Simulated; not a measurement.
Reactions of C$_{3}$H$_{9}$N, SMILES `CCCN`.

Isolated molecules relaxed with PBE0-D4/def2-TZVP; ΔE leaves out vibrations. CCSD(T)/CBS adds triple-zeta CCSD(T) − MP2 to the extrapolated MP2 energy (def2 sets, frozen cores). This one scheme is used for every species, atoms too. For atomizations the MP2-based limit and the directly extrapolated one differ by several kJ/mol either way, and by 10 to 25 for some Ge, Se and Sn compounds, so smaller differences from it don't rank the levels. Open shells (•) are unrestricted, without spin–orbit coupling. Spin–orbit coupling would lower the free atoms: a little for C. One conformer a species, not always the lowest.

Task: Order these by ΔE at CCSD(T)/CBS, lowest first. (Best estimate.)
A. `CCCN` + H₂S → `NCCS` + CH₄
B. `CCCN` → 3 C• + 9 H• + N•
C. `CCCN` → `CN(C)C`
D. `CCCN` + `CBS` → `CBSCC` + CH₃NH₂
E. `CCCN` → `[CH2]` (triplet) + `CCN`
F. `CCCN` + NH₃ → `NCCN` + CH₄
G. `CCCN` + CH₃NH₂ → `CCCNC` + NH₃

Result: G (-14.0 kJ/mol), A (-3.0 kJ/mol), D (+12.6 kJ/mol), F (+27.8 kJ/mol), C (+50.7 kJ/mol), E (+436.0 kJ/mol), B (+4907.6 kJ/mol).

Largest T1 diagnostic: 0.013, for `CBS`.

Wall times of runs on species here (3 to 16 atoms): PBE0-D4/def2-TZVP relaxation (13 runs), 0.6 to 29 s each; PBE0-D4/def2-TZVP vibrational analysis (12 runs), 1.7 s to 2.6 min each. They ran on 2 to 4 threads of various AMD EPYC, Arm Neoverse and Intel Xeon processors (where recorded). Some hosts were shared, so the times are rough. The program was a development build.
